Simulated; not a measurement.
Task: Valence configurations of Hs (all share [Rn]). Method: Dirac Kohn-Sham, PBE, spin-unpolarised, spherical densities, point nucleus; open shells fill j = l - 1/2 first; computed with a radial shooting solver on a logarithmic mesh with Libxc functionals. Order these by energy: 5f13 6d6 7s2 7p1; 5f14 6d6.5 7s1.5; 5f12 6d8 7s1 7p1; 5f14 6d6 7s1 7p1; 5f11.5 6d6.5 7s2 7p2; 5f14 6d6 7s2; 5f14 6d7 7s1; 5f11.5 6d7 7s2 7p1.5; 5f13.5 6d6.5 7s2; 5f14 6d6 7s1.5 7p0.5.

Result: From the lowest, in eV above it: 5f14 6d6 7s2 0.000; 5f14 6d6.5 7s1.5 1.776; 5f14 6d6 7s1.5 7p0.5 2.664; 5f14 6d7 7s1 3.608; 5f14 6d6 7s1 7p1 5.378; 5f13.5 6d6.5 7s2 18.317; 5f13 6d6 7s2 7p1 40.928; 5f12 6d8 7s1 7p1 86.496; 5f11.5 6d7 7s2 7p1.5 110.92; 5f11.5 6d6.5 7s2 7p2 113.78. NIST lists [Rn] 5f14 6d6 7s2 as the ground configuration; this level of theory agrees among the configurations tried. The energies are those of spherical spin-averaged densities, not of single terms.

Timing: 10 timed runs behind this took 0.26 to 0.28 s of wall time each (median 0.28 s), on one thread (processor not recorded).
